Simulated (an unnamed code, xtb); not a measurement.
One start relaxed at several levels (xtb for GFN2-xTB, else the unnamed code in def2-TZVP with def2 ECPs; the unnamed code runs restricted): [W(O)F3]+ (intended: SMILES [O]=[W+]([F])([F])[F]), all coordinates scaled by 0.88.

```xyz
5

W     -0.0440     0.0012    -0.0651
O     -0.8726     0.0615    -1.2792
F      1.0418     1.1358     0.0082
F      0.7568    -1.3426     0.0794
F     -0.8819     0.1443     1.2568
```
Charge +1, spin multiplicity 1.

Bonds are judged by distance (1.2 times the sum of covalent radii, 1.32 for bridging hydrogen, 1.5 where pieces are held stiffly; atoms across a flat four-ring of two O, N, S or halogen bridges, and doubly bridged s-block atoms, are not joined).

```
level         first stationary point  lowering from it (kcal/mol)  final structure  point group  F–W bonds (Å)  O–W bonds (Å)  lowest mode (cm⁻¹)  rough cost (core-s, shared machine)
------------  ----------------------  ---------------------------  ---------------  -----------  -------------  -------------  ------------------  -----------------------------------
GFN2-xTB                     minimum                          0.0       same bonds          C3v          1.786          1.672                 139                                    -
PBE                          minimum                          0.0       same bonds          C3v          1.809          1.675                 185                                  100
B3LYP (VWN5)                 minimum                          0.0       same bonds          C3v            [?]            [?]                 [?]                                  200
```

Problem. Estimate the withheld B3LYP (VWN5) entries.

Solution. 
- B3LYP (VWN5), F–W bonds (Å): 1.802
- B3LYP (VWN5), O–W bonds (Å): 1.663
- B3LYP (VWN5), lowest mode (cm⁻¹): 190

Spin–orbit coupling is left out, which matters for heavy atoms.
